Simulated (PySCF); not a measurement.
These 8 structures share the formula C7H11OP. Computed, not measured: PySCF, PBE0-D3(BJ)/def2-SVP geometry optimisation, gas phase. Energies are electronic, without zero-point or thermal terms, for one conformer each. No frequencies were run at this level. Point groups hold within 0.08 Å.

Task: Order them by energy at this level, lowest first, and give relative energies in kcal/mol.
A. `[CH3:1][c:2]1[p:3][cH:4][o:5][c:6]1[CH:7]([CH3:8])[CH3:9]` with O5–C6–C7–C8 63°
B. `[CH3:1][CH2:2][CH2:3][PH:4][c:5]1[cH:6][cH:7][cH:8][o:9]1` with C1–C2–C3–P4 64°, C2–C3–P4–C5 173°, C3–P4–C5–C6 -94°
C. `[CH3:1][C:2]#[C:3][P:4]([CH2:5][CH3:6])[C:7]([CH3:8])=[O:9]` with C3–P4–C5–C6 -74°, C3–P4–C7–C8 46°
D. `[CH2:1]=[CH:2][P@:3]1(=[O:4])[CH2:5][CH:6]=[C:7]([CH3:8])[CH2:9]1` with C1–C2–P3–O4 1°, C2–P3–C5–C6 -84°, P3–C5–C6–C7 -17°, C6–C7–C9–P3 17°, C2–P3–C9–C7 84°
E. `[CH2:1]=[CH:2][P@@:3]1(=[O:4])[CH:5]=[C:6]([CH3:7])[CH2:8][CH2:9]1` with C1–C2–P3–O4 1°, C2–P3–C5–C6 98°, C5–C6–C8–C9 14°, C6–C8–C9–P3 -20°, C2–P3–C9–C8 -90°
F. `[CH3:1][O:2][c:3]1[cH:4][c:5]([CH3:6])[pH:7][c:8]1[CH3:9]` with C1–O2–C3–C4 3°
G. `CC(C)(C)c1cpco1`
H. `[CH3:1][C:2](=[O:3])[CH2:4][P:5]1[CH2:6][CH:7]=[CH:8][CH2:9]1` with C1–C2–C4–P5 -88°, C2–C4–P5–C6 -169°, C4–P5–C6–C7 84°, P5–C6–C7–C8 10°, C7–C8–C9–P5 -10°, C4–P5–C9–C8 -85°

Result: H (0.0), A (0.4), D (1.0), G (1.1), E (1.7), B (10.3), F (18.0), C (34.5).

As drawn, the lowest has a C=C bond outside aromatic rings, which the highest lacks; the highest has a C≡C bond, which the lowest lacks. Neighbours under 2.5 kcal/mol apart (CC(=O)CP1CC=CC1 and Cc1pcoc1C(C)C; Cc1pcoc1C(C)C and C=C[P@]1(=O)CC=C(C)C1; C=C[P@]1(=O)CC=C(C)C1 and CC(C)(C)c1cpco1; CC(C)(C)c1cpco1 and C=C[P@@]1(=O)C=C(C)CC1) can change places with a better method, another conformer or zero-point energy.

```tsv
SMILES	E (Eh)	E rel (kcal/mol)	dipole (D)	point group	A, B, C (MHz)
CC(=O)CP1CC=CC1	-689.05352	0.0	2.37	C1	2803, 906.8, 800.2
Cc1pcoc1C(C)C	-689.05282	0.4	1.86	near Cs	2266, 1034, 843.5
C=C[P@]1(=O)CC=C(C)C1	-689.05198	1.0	4.02	C1	2486, 967.1, 910.5
CC(C)(C)c1cpco1	-689.05176	1.1	1.85	–	2861, 929.6, 829.4
C=C[P@@]1(=O)C=C(C)CC1	-689.05089	1.7	4.78	C1	2655, 907.9, 884.2
CCCPc1ccco1	-689.03703	10.3	1.54	C1	4121, 624.1, 604.7
COc1cc(C)[pH]c1C	-689.02483	18.0	2.08	C1	1875, 1169, 734.1
CC#CP(CC)C(C)=O	-688.99854	34.5	3.15	C1	1444, 1018, 649.1
```

Task: How do the relative energies change in single points at PBE0/pcSseg-1 (no added dispersion term) on the same geometries?

Result: 
| SMILES | PBE0-D3(BJ)/def2-SVP (kcal/mol) | PBE0/pcSseg-1 (kcal/mol) | shift |
| --- | --- | --- | --- |
| CC(=O)CP1CC=CC1 | 0.0 | 2.3 | +2.3 |
| Cc1pcoc1C(C)C | 0.4 | 3.6 | +3.2 |
| C=C[P@]1(=O)CC=C(C)C1 | 1.0 | 0.0 | -1.0 |
| CC(C)(C)c1cpco1 | 1.1 | 4.0 | +2.9 |
| C=C[P@@]1(=O)C=C(C)CC1 | 1.7 | 0.0 | -1.7 |
| CCCPc1ccco1 | 10.3 | 13.0 | +2.7 |
| COc1cc(C)[pH]c1C | 18.0 | 21.3 | +3.3 |
| CC#CP(CC)C(C)=O | 34.5 | 33.3 | -1.2 |

Each column counts from its own lowest isomer. C=C[P@]1(=O)CC=C(C)C1 becomes the lowest; the largest shift is 3.3 kcal/mol.

Task: As an exercise, what shares would exp(−E/RT) give at 1000 K from these electronic energies alone (no entropy, no degeneracies)?

Result: RT = 1.987 kcal/mol: CC(=O)CP1CC=CC1 29.2 %, Cc1pcoc1C(C)C 23.4 %, C=C[P@]1(=O)CC=C(C)C1 17.9 %, CC(C)(C)c1cpco1 16.7 %, C=C[P@@]1(=O)C=C(C)CC1 12.7 %, CCCPc1ccco1 0.2 %, COc1cc(C)[pH]c1C under 0.1 %, CC#CP(CC)C(C)=O under 0.1 %.

Wall time of the runs with 20 atoms in the input: PBE0/pcSseg-1 NMR shielding (8 runs), 35 to 77 s each; PBE0-D3(BJ)/def2-SVP geometry optimisation (8 runs), 98 s to 4 min each. They ran on one thread of various Arm Neoverse and Intel Xeon processors. Each time covers all that its run computed. The hosts were shared with other jobs.
